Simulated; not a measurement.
`[F][In]([F])[Cl]` + silanol → `[F][In]([Cl])[O][SiH3]` + H–F at 500 K and 1 bar (ligand exchange at the In–F bond).

Gas-phase electronic energies from the program, PBE0-D4/def2-TZVP geometries. CBS: MP2 limit from def2 TZ/QZ plus the TZ coupled-cluster correction, frozen cores. This one scheme is used for every species. def2 core potentials past Kr. For In outer-core shells are correlated without core-valence functions, which leaves a few kJ/mol of doubt a bond. Each species was taken in one conformer, which may not be the lowest.

```csv
species,CCSD(T)/CBS energy (Eh),H − E (kJ/mol),S (J/(mol·K))
`[F][In]([F])[Cl]`,-849.27843,44.2,367.9
`O[SiH3]`,-366.69042,127.4,292.9
`[F][In]([Cl])[O][SiH3]`,-1115.57293,133.5,475.4
H–F,-100.39570,39.4,188.7
```

H − E and S are ideal-gas, rigid-rotor, harmonic terms from PBE0-D4/def2-TZVP, for one conformer and one mirror image of each species. 1 Eh = 2625.50 kJ/mol, R = 8.31446 J/(mol·K).

Task: By hand: ΔE, ΔH, ΔS and ΔG.

Result: ΔE = (-1115.57293) + (-100.39570) − (-849.27843) − (-366.69042) = 0.00022 Eh = 0.6 kJ/mol. Δ(H − E) = 133.5 + 39.4 − 44.2 − 127.4 = 1.3, so ΔH = 1.9 kJ/mol. ΔS = 475.4 + 188.7 − 367.9 − 292.9 = 3.3 J/(mol·K). ΔG = 1.9 − 500 × (3.3)/1000 = 0.2 kJ/mol.

Task: By hand: the equilibrium constant, and the temperature at which ΔG would vanish if ΔH and ΔS stayed fixed.

Result: log₁₀ K = −ΔG/(RT ln 10) = 0.0. ΔG = 0 at ΔH/ΔS = 576 K, though so small a ΔH makes that figure unsure.

TΔS isn't small against ΔH here. The sign of ΔG lies within the doubt. A doubt of 5 kJ/mol in ΔE shifts log₁₀ K by 0.5 here. Other conformers and mirror images would add mixing entropy, several J/(mol·K) or more a flexible species. Modes under 60 cm⁻¹, often nearly free rotors, make the harmonic entropy too high. These are equilibria of isolated gas molecules and say nothing of rates. Largest T1 diagnostic: 0.016 (customary marks: 0.02 for closed shells, 0.045 for open ones).

Wall-clock times of runs on species here (2 to 8 atoms): PBE0-D4/def2-TZVP relaxation (4 runs), 0.76 to 54 s each; PBE0-D4/def2-TZVP vibrational analysis (4 runs), 1.2 s to 2.3 min each. They ran on 2 to 4 threads (processor not recorded). The program was a development build.
